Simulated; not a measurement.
System: CH₂N (charge 0, doublet). 
Coordinates optimised at B3LYP-D3(BJ)/def2-TZVP:
```
C
N 1 1.2376
H 1 1.0983 2 121.59
H 1 1.0983 3 116.83 2 -180.00
```
Charge 0, spin multiplicity 2.

Basis-set convergence of Hartree-Fock and MP2 correlation energies (hartree) with the program. Frozen core in correlated methods unless marked; unrestricted references for open shells; no spin-orbit coupling. No relativistic terms.

| basis | functions | E(HF) | E(corr, MP2) |
|---|---|---|---|
| def2-SVP | 38 | -93.35826 | -0.24644 |
| def2-TZVPP | 90 | -93.46945 | -0.30822 |
| def2-QZVPP | 174 | -93.47356 | -0.33055 |

Extrapolate the correlation energy of the two largest sets (X = 3 and 4) as X^-3.

E(corr) = (64·(-0.33055) - 27·(-0.30822))/37 = -0.3468 Eh, an estimate of the basis-set limit. The largest set recovers 95.3 % of it.
